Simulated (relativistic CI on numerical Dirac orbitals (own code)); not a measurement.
Radial Dirac CI calculation of Hf L.

Command:

```sh
python run_levels.py task.json out
```

Input:

```
atom Hf  Z=72  charge=49  electrons=23
nucleus A=180  rms_radius_fm=5.3470
hamiltonian dirac-coulomb  breit=off  qed=on  c_scale=1
orbitals kli  potential=per-configuration
slater_scale 1
correlation none
mixing on
grid step=0.0125 r_max=1.82
scf mixing=0.4 start=green max_iterations=150 tolerance=2e-08 node_fill=0.5
configurations
  [Ar] 3d5
end
```

Output:

```
SCF 1: [Ar] 3d5
 iter      energy (Ha)   residual   last orbital (Ha)
    1    -12939.464174   6.23e+00   -232.14562
    2    -13005.773732   3.61e+00   -199.68596
    3    -13037.090133   1.36e-01   -160.34961
    4    -13037.277688   7.33e-02   -161.22693
    5    -13037.260723   3.31e-04   -160.53134
    6    -13037.260682   1.59e-04   -160.53004
    7    -13037.260632   4.71e-06   -160.52824
    8    -13037.260634   7.81e-08   -160.52830
    9    -13037.260634   6.42e-08   -160.52830
   10    -13037.260634   2.32e-10   -160.52829
orbital energies (Ha): 2s -518.0124  2p1/2 -500.2376  2p3/2 -456.2222  3s -191.9686  3p1/2 -184.6792  3p3/2 -174.1567  3d3/2 -162.9270  3d5/2 -160.5283
configuration averages (Ha): Dirac-Coulomb, Breit, QED
  3d5                         -13037.260634    0.000000   10.507593
levels: no., configuration, term, J, E (cm-1), weight
   1 3d5                    4P   5/2              0.0  0.26
   2 3d5                    6S   5/2         408810.9  0.36
   3 3d5                    4G   7/2         509691.3  0.33
   4 3d5                    4D   3/2         520452.0  0.39
   5 3d5                    2H   11/2        528031.3  0.44
   6 3d5                    2G   9/2         567736.3  0.31
   7 3d5                    2D   5/2         595058.5  0.32
   8 3d5                    4P   1/2         618875.2  0.43
   9 3d5                    2F   7/2         633291.8  0.40
  10 3d5                    2D   3/2         759181.6  0.61
  11 3d5                    6S   5/2         908674.2  0.33
  12 3d5                    4D   7/2         982987.3  0.52
  13 3d5                    2I   11/2        992605.1  0.50
  14 3d5                    4G   9/2        1007898.9  0.62
lowest total energy -13031.760333 Ha
end: converged
```

Against the reference input this run has: Breit term off, end of the grid at 1.82 bohr, node fill of the KLI weights 0.5. The reference run ends at -13017.332135 Ha with Breit and QED terms.

Run time about 0.036 s of CPU on one thread of Intel Xeon 6975P-C (shared host).
